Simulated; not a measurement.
`N[SiH](N)Cl` + BH₃ → `B[SiH](N)Cl` + NH₃  (formal exchange of groups at the Si–N bond)

Gas-phase electronic energies from the program, PBE0-D4/def2-TZVP geometries. CBS: MP2 limit from def2 TZ/QZ plus the TZ coupled-cluster correction, frozen cores. This one scheme is used for every species. DFT in def2-TZVPP. HSE06 is defined as in plane-wave codes. Each species was taken in one conformer, which may not be the lowest. Close contacts that the SMILES don't draw, and that count in the energies: Cl···B 2.18 Å in `B[SiH](N)Cl`.

Question: Is it downhill or uphill in electronic energy at CCSD(T)/CBS, and by how much? (Best estimate.)

Answer: The calculation gave: Uphill: ΔE = +0.97 eV.

Question: What do these levels give: BLYP-D4, B97M-V, revPBE, PBE0, HSE06, HF/CBS(def2)? (Best estimate.)

Answer: The calculation gave: BLYP-D4 0.81, B97M-V 0.83, revPBE 0.58, PBE0 0.73, HSE06 0.72, HF/CBS(def2) 1.55 eV.

Largest T1 diagnostic among the species: 0.012.

In def2-TZVPP, CCSD(T) changes the Hartree–Fock value by −0.58 eV (the triples alone add −0.09 eV) and MP2 changes it by −0.53 eV. Leaving LDA and LC-ωPBE aside and taking each functional with its dispersion term where it has one, the values, not all of them listed here, spread over 0.60 eV, from PBE-D4 to BHLYP-D4. LDA lies −0.10 eV from PBE without D4. From BLYP to BHLYP (50 % exact exchange), in def2-TZVPP and without D4, ΔE moves by +0.35 eV.

Wall times of runs on species here (4 to 9 atoms): BLYP-D4/def2-TZVPP single point (4 runs), 0.46 to 2.9 s each; PBE-D4/def2-TZVPP single point (4 runs), 0.65 to 3.6 s each; B97M-V/def2-TZVPP single point (4 runs), 1.1 to 13 s each; PBE0-D4/def2-TZVP vibrational analysis (4 runs), 3.5 s to 2.4 min each. They ran on 2 threads of AMD EPYC 7R13 or AMD EPYC 9B14 (where recorded). Some hosts were shared, and the program was a development build.
